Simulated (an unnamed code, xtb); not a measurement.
One start relaxed at several levels (xtb for GFN2-xTB, else the unnamed code in def2-TZVP; the unnamed code runs restricted): C2H6Cl2Si (intended: SMILES C[Si@H](Cl)CCl), flat 2D drawing with 0.05 A of noise.

```xyz
11

C      0.2915     0.9267    -1.0765
Si    -0.9330     0.1548     0.2903
Cl    -2.2582     1.4894    -0.3098
C      0.4366    -1.0281     0.7430
Cl     1.7131    -2.2225     1.3185
H      1.1129     0.2853    -0.6891
H     -0.4813     1.6425    -1.3846
H      0.9965     1.4204    -1.7780
H     -1.8250    -0.4146     1.2779
H      1.3003    -0.7376     0.1426
H     -0.3531    -1.5165     1.4656
```
Charge 0, spin multiplicity 1.

Bonds are judged by distance (1.2 times the sum of covalent radii, 1.32 for bridging hydrogen, 1.5 where pieces are held stiffly; atoms across a flat four-ring of two O, N, S or halogen bridges, and doubly bridged s-block atoms, are not joined).

```csv
level,first stationary point,lowering from it (kcal/mol),final structure,point group,Cl–Si bonds (Å),C–Cl bonds (Å),C–Si bonds (Å),lowest mode (cm⁻¹),"rough cost (core-s, shared machine)"
GFN2-xTB,minimum,0.0,"same bonds, stereoisomer C[Si@@H](Cl)CCl",C1,2.024,1.787,1.895 to 1.917,49,-
PBE,minimum,0.0,same bonds,C1,2.074,1.802,1.865 to 1.893,57,300
B3LYP (VWN5),minimum,0.0,same bonds,C1,2.073,1.808,1.861 to 1.888,59,600
```

PBE: Another start of this set ends 1.09 kcal/mol lower at this level (same bonds; that end against this one: another conformation, Cl–C–Si–Cl torsions 177° against 69°; C1).
B3LYP (VWN5): Another start of this set ends 1.15 kcal/mol lower at this level (same bonds; that end against this one: another conformation, Cl–C–Si–Cl torsions 177° against 70°; C1).
